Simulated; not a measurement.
The tungsten ion W2+, 72 electrons, occupied as [Kr] 4d10 4f14 5s1.75 5p6 5d4 6d0.25 (fractional occupations, a model configuration).

Method: scalar-relativistic Kohn-Sham, HCTH/407, spin-polarised, spherical densities, finite nucleus; open shells are filled with parallel spins first (spin-orbit coupling, left out, can overturn this in heavy ions); Fermi nuclear charge, rms radius 5.3658 fm; computed with a radial shooting solver on a logarithmic mesh with Libxc functionals.

Energy parts (hartree):
part                       energy
total                 -16147.8540
kinetic                17783.1251
electron-nucleus      -39868.0617
Hartree                 6269.2389
exchange-correlation    -332.1564

Orbitals (lengths in bohr, moments of r in powers of bohr; <r^-3> diverges for s and p1/2; r(max) is where P^2 peaks):
| orbital | occ. | eigenvalue (hartree) | r(max) | <r^-3> |
|---|---|---|---|---|
| 1s up | 1 | -2553.020 | 0.01146 | - |
| 1s down | 1 | -2553.019 | 0.01146 | - |
| 2s up | 1 | -441.6359 | 0.06570 | - |
| 2s down | 1 | -441.6270 | 0.06570 | - |
| 2p up | 3 | -386.5929 | 0.05388 | 19750 |
| 2p down | 3 | -386.5856 | 0.05388 | 19750 |
| 3s up | 1 | -102.3084 | 0.1853 | - |
| 3s down | 1 | -102.3049 | 0.1853 | - |
| 3p up | 3 | -85.99299 | 0.1833 | 4408 |
| 3p down | 3 | -85.98918 | 0.1833 | 4408 |
| 3d up | 5 | -67.20016 | 0.1492 | 567.3 |
| 3d down | 5 | -67.19396 | 0.1492 | 567.3 |
| 4s up | 1 | -21.67965 | 0.4205 | - |
| 4s down | 1 | -21.67217 | 0.4205 | - |
| 4p up | 3 | -16.32040 | 0.4409 | 1026 |
| 4p down | 3 | -16.31333 | 0.4410 | 1026 |
| 4d up | 5 | -9.51770 | 0.4517 | 113.0 |
| 4d down | 5 | -9.50885 | 0.4517 | 113.1 |
| 5s up | 1 | -3.63759 | 0.9631 | - |
| 5s down | 0.75 | -3.54993 | 0.9574 | - |
| 5p up | 3 | -2.32155 | 1.092 | 147.9 |
| 5p down | 3 | -2.20962 | 1.082 | 152.7 |
| 4f up | 7 | -1.96432 | 0.4276 | 19.23 |
| 4f down | 7 | -1.94408 | 0.4273 | 19.42 |
| 5d up | 4 | -0.84758 | 1.450 | 8.390 |
| 5d down | 0 | -0.74994 | 1.454 | 7.709 |
| 6d up | 0.25 | -0.26599 | 5.200 | 0.8041 |

The highest occupied level is 6d up at -7.238 eV. The configuration is held as typed, so some empty levels lie below it. The electron density at the nucleus is 1.514e+06 e/bohr^3 (large components only). The spin density at the nucleus is 193.3 e/bohr^3 (1s 0.4, 2s -1.2, 3s 0.2, 4s 1.8, 5s 192.1).

Run on one thread of a shared host, so times are rough (Arm Neoverse N1): 0.46 s of CPU time, 0.46 s wall, 20 iterations on 2299 mesh points.
